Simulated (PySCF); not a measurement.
## A survey of 17O NMR shifts

Method: geometry: GFN2-xTB, σ from GIAO-PBE0/pcSseg-1, in PySCF 2.14.0 with density-fitted response routines (one conformer, isolated molecule, non-relativistic Hamiltonian, one averaged value for each set of equivalent atoms).

Shieldings were converted by a linear fit to measured shifts: 17O (scatter 10.7 ppm rms, 12.2 ppm with the 3 outliers that the fit left out vs liquid water, solution or neat liquid). Occasional misses reach two or three times the rms, and more in compound classes unlike the fitted ones.

Task: Give the 17O shifts of `CCCC1=C(O[SiH2]O)[C@H]1F`, `F[C@@H]1C[C@@H]1CO[C@H]1OC[SiH2]1`, `CCOCC(C)(C)C`, `CO[Si@@H](F)[C@@H]1C[C@@H]1CC=O`.

Result: 
| compound | environment | δ (ppm) |
| --- | --- | --- |
| [CH3:1][CH2:2][CH2:3][C:4]1=[C:5]([O:6][SiH2:7][OH:8])[C@H:9]1[F:10] | O6: oxygen bonded to C, Si | 54.7 |
| [CH3:1][CH2:2][CH2:3][C:4]1=[C:5]([O:6][SiH2:7][OH:8])[C@H:9]1[F:10] | O8: oxygen bonded to Si, H | -8.0 |
| [F:1][C@@H:2]1[CH2:3][C@@H:4]1[CH2:5][O:6][C@H:7]1[O:8][CH2:9][SiH2:10]1 | O6: ether oxygen | 41.5 |
| [F:1][C@@H:2]1[CH2:3][C@@H:4]1[CH2:5][O:6][C@H:7]1[O:8][CH2:9][SiH2:10]1 | O8: ether oxygen | 40.6 |
| CCOCC(C)(C)C | ether oxygen | 7.8 |
| [CH3:1][O:2][Si@@H:3]([F:4])[C@@H:5]1[CH2:6][C@@H:7]1[CH2:8][CH:9]=[O:10] | O10: aldehyde oxygen | 598.4 |
| [CH3:1][O:2][Si@@H:3]([F:4])[C@@H:5]1[CH2:6][C@@H:7]1[CH2:8][CH:9]=[O:10] | O2: oxygen bonded to C, Si | -5.3 |

Task: Match the shifts 67.2, 26.0, -39.7 ppm to `CCOC(C)(C)CC`, `C=CC[SiH2][SiH2][SiH2]O`, `C=C/C=C(/OC)C(F)F`.

Result: 67.2: C=C/C=C(/OC)C(F)F (ether oxygen); 26.0: CCOC(C)(C)CC (ether oxygen); -39.7: C=CC[SiH2][SiH2][SiH2]O (oxygen bonded to Si, H).

Timing: 7 timed runs behind this (PBE0/pcSseg-1 NMR shielding; inputs of 17 to 24 atoms) took 34 s to 2 min of wall time each (median 60 s), on one thread of various Arm Neoverse and Intel Xeon processors (where recorded). Some hosts were shared with other jobs, which can slow a run.
